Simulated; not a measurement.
A set of 12 reactions (ligand exchange), with CCSD(T)/CBS values in kJ/mol:

```json
{"reaction": "`N[Si](N)([SiH3])Cl` + `[NH2][Al]([OH])[F]` → `[NH2][Al]([F])[O][SiH3]` + `N[SiH](N)Cl`", "ΔE": "-118.5"}
{"reaction": "`NCBF` + NH₃ → `NBF` + CH₃NH₂", "ΔE": "-126.8"}
{"reaction": "`OC(=S)O[SiH3]` + `CC(N)S` → `CC(S)N[SiH3]` + `OC(O)=S`", "ΔE": "41.3"}
{"reaction": "`BS[SiH2][SiH2]C` + `[SH][GaH2]` → `C[SiH2][S][GaH2]` + `BS[SiH3]`", "ΔE": "-63.4"}
{"reaction": "`[F][Hf]([F])([F])[c]1ccccc1` + HCl → `[F][Hf]([F])([F])[Cl]` + `c1ccccc1`", "ΔE": "-191.4"}
{"reaction": "`[SiH3]SS[SiH3]` + `[CH3][Al]([OH])[OH]` → `[CH3][Al]([OH])[O][SiH3]` + `[SiH3]SS`", "ΔE": "-49.4"}
{"reaction": "`NC(S)[SiH2]Cl` + `CO[SiH](O)F` → `CO[SiH](F)O[SiH2]Cl` + `NCS`", "ΔE": "-120.1"}
{"reaction": "`OB[SiH]1C[SiH2]1` + HCl → `OBCl` + `C1[SiH2][SiH2]1`", "ΔE": "-103.2"}
{"reaction": "`CB(C)[SiH2]F` + CH₃NH₂ → `CNB(C)C` + `F[SiH3]`", "ΔE": "-160.7"}
{"reaction": "`F[SiH2]CC[SiH3]` + `O[SiH2]N[SiH3]` → `[SiH3]N[SiH2]O[SiH3]` + `CC[SiH2]F`", "ΔE": "-118.7"}
{"reaction": "`CC[CH](C)[AlH2]` + `C=C=C=N` → `C=C=C=[N][AlH2]` + `CCCC`", "ΔE": "-140.0"}
{"reaction": "`[BH2][GaH][O]CC` + `CO[SiH2]N` → `BN[SiH2]OC` + `CC[O][GaH2]`", "ΔE": "-138.7"}
```

Gas-phase electronic energies from the program, PBE0-D4/def2-TZVP geometries. CCSD(T)/CBS adds triple-zeta CCSD(T) − MP2 to the extrapolated MP2 energy (def2 sets, frozen cores). This one scheme is used for every species. Functionals use def2-TZVPP. Elements past krypton have def2 core potentials. For Ga, Hf outer-core shells are correlated without core-valence functions, which leaves a few kJ/mol of doubt a bond. Scalar relativity is left out up to krypton. Each species was taken in one conformer, which may not be the lowest.

Task: Give the mean, mean absolute and largest difference (level minus CCSD(T)/CBS, kJ/mol) for: PBE-D4, PBE0-D4, B2PLYP, PBE, r2SCAN, PBE0, MP2/def2-TZVPP, SCS-MP2/def2-TZVPP, CCSD/def2-TZVPP, CCSD(T)/def2-TZVPP, HF/def2-QZVPP, MP2/def2-QZVPP, SCS-MP2/def2-QZVPP, MP2/CBS(def2). (Estimate.)

Result: Computed: 
```csv
level,mean,mean absolute,largest
PBE-D4,9.0,10.8,29.4
PBE0-D4,4.5,6.8,17.7
B2PLYP,-5.5,5.6,-13.6
PBE,7.3,9.4,25.2
r2SCAN,-1.2,4.6,-11.4
PBE0,2.9,6.1,13.9
MP2/def2-TZVPP,-3.9,5.0,-9.9
SCS-MP2/def2-TZVPP,-6.0,6.6,-14.5
CCSD/def2-TZVPP,-2.9,3.5,-10.0
CCSD(T)/def2-TZVPP,-0.7,2.2,5.9
HF/def2-QZVPP,-19.0,19.9,-39.6
MP2/def2-QZVPP,-3.8,4.5,-8.7
SCS-MP2/def2-QZVPP,-6.0,6.1,-13.9
MP2/CBS(def2),-3.2,4.3,-9.7
```

The largest T1 diagnostic in the set is 0.016, for `C=C=C=[N][AlH2]` (customary mark 0.02).

CCSD(T)/CBS is a level of theory with its own doubt, and the functionals carry their triple-zeta basis error, so these figures describe this set and don't rank the functionals.

Wall times of runs on species here (2 to 16 atoms): PBE-D4/def2-TZVPP single point (46 runs), 0.25 to 7.5 s each on 2 to 4 threads, plus one NVIDIA H100 GPU for 4 of the runs; MP2/def2-QZVPP single point (39 runs), 3.5 to 50 s each on 2 to 4 threads, plus one NVIDIA H100 GPU for 6 of the runs; PBE0-D4/def2-TZVP relaxation (46 runs), 0.65 s to 4 min each on 2 to 4 threads, plus one NVIDIA H100 GPU for 7 of the runs; PBE0-D4/def2-TZVP vibrational analysis (33 runs), 1.5 s to 3.6 min each on 2 to 4 threads, plus one NVIDIA H100 GPU for 3 of the runs. They ran on various AMD EPYC, Arm Neoverse and Intel Xeon processors (where recorded). Some hosts and some GPUs were shared, and the program was a development build.
